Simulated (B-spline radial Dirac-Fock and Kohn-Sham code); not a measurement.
Compton profile of Pu

System: the Pu atom in the configuration 1s2 2s2 2p6 3s2 3p6 3d10 4s2 4p6 4d10 4f14 5s2 5p6 5d10 5f8 6s2 6p6 (an excited configuration).

Calculated with a radial finite-basis atomic code, using the impulse approximation on relativistic Hartree-Fock (Dirac-Fock) wave functions, averaged over the configuration. pz is in atomic units of momentum; subshell profiles are per electron, for a selection of subshells; open shells are spread over both j values by their weights.

```
 pz   J total   J 3d5/2   J 4p1/2   J 6p3/2
0.5     10.38    0.0245    0.0697     0.414
0.6     9.967    0.0245    0.0697     0.382
0.8     9.080    0.0245    0.0697     0.297
  1     8.208    0.0245    0.0696     0.206
1.2     7.448    0.0245    0.0695     0.129
1.4     6.836    0.0245    0.0694    0.0757
1.6     6.354    0.0245    0.0692    0.0435
1.8     5.963    0.0245    0.0689    0.0270
  2     5.624    0.0245    0.0685    0.0202
2.5     4.857    0.0245    0.0670    0.0179
  3     4.140    0.0245    0.0647    0.0160
  4     3.039    0.0245    0.0571   0.00668
  5     2.437    0.0245    0.0466   0.00227
  7     1.809    0.0242    0.0244   0.00162
 10     1.123    0.0228   0.00719  0.000452
 15    0.5565    0.0174   0.00484  0.000173
 20    0.3194    0.0109   0.00282  8.43e-05
 30    0.1294   0.00305  0.000383  1.25e-05
 40   0.06255  0.000766  0.000280  1.11e-05
 60   0.02066  6.01e-05  0.000152  3.67e-06
100  0.004955  1.21e-06  2.23e-05    < 1e-6
```

Q: What is the peak value J(0), and which subshell contributes most to it?

A: J(0) = 11.52. The 6p3/2 subshell gives the largest part, 16 %.

Mean momentum ⟨p⟩ by subshell (a.u.): 1s1/2 116, 2s1/2 41.2, 2p1/2 53.4, 2p3/2 42.4, 3s1/2 20.4, 3p1/2 24.2, 3p3/2 20.9, 3d3/2 25.1, 3d5/2 24.2, 4s1/2 10.9, 4p1/2 12.3, 4p3/2 10.9, 4d3/2 12.3, 4d5/2 11.9, 4f5/2 13.0, 4f7/2 12.8, 5s1/2 5.46, 5p1/2 5.88, 5p3/2 5.24, 5d3/2 5.31, 5d5/2 5.12, 5f5/2 3.54, 5f7/2 2.88, 6s1/2 2.23, 6p1/2 2.25, 6p3/2 1.86.
